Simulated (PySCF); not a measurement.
The PySCF input:
```python
from pyscf import gto, scf, dft

mol = gto.M(
    atom='''
C    -2.50952667   -0.11271046    0.13381353
C    -1.18241311   -0.05565564   -0.61255972
C     0.00006199    0.00132060    0.34916149
C     1.33492427    0.05877013   -0.38525329
O     2.37065623    0.10911372    0.57317068
H    -2.55146089   -0.99462734    0.76884867
H    -3.34093224   -0.15286017   -0.56605456
H    -2.63091770    0.76660652    0.76220143
H    -1.16625082    0.82520369   -1.25876653
H    -1.08678075   -0.93632417   -1.25211817
H    -0.07888728    0.88179725    0.98877387
H     0.00049772   -0.87784502    0.99541510
H     1.36587285    0.94922887   -1.03103334
H     1.44614708   -0.83012390   -1.02431772
H     3.21918334    0.14568675    0.12071370
''',
    basis='sto-3g',
    verbose=4,
)

mf = dft.RKS(mol)
mf.xc = 'scan'
mf.kernel()
mf.analyze()
```

Task: Estimate the dipole moment that PySCF with SCAN/STO-3G returns for this input.

Result: 1.25 D

Task: What is the computed HOMO-LUMO gap (SCAN/STO-3G)?

Result: 10.31 eV

Task: Give the nuclear repulsion energy at the level SCAN/STO-3G.

Result: 185.5850 Eh

Task: What is the computed HOMO energy (SCAN/STO-3G)?

Result: -2.29 eV

Task: What is the computed total energy (SCAN/STO-3G)?

Result: -230.628550 Ha

Task: Give the number of basis functions at the level SCAN/STO-3G.

Result: 35
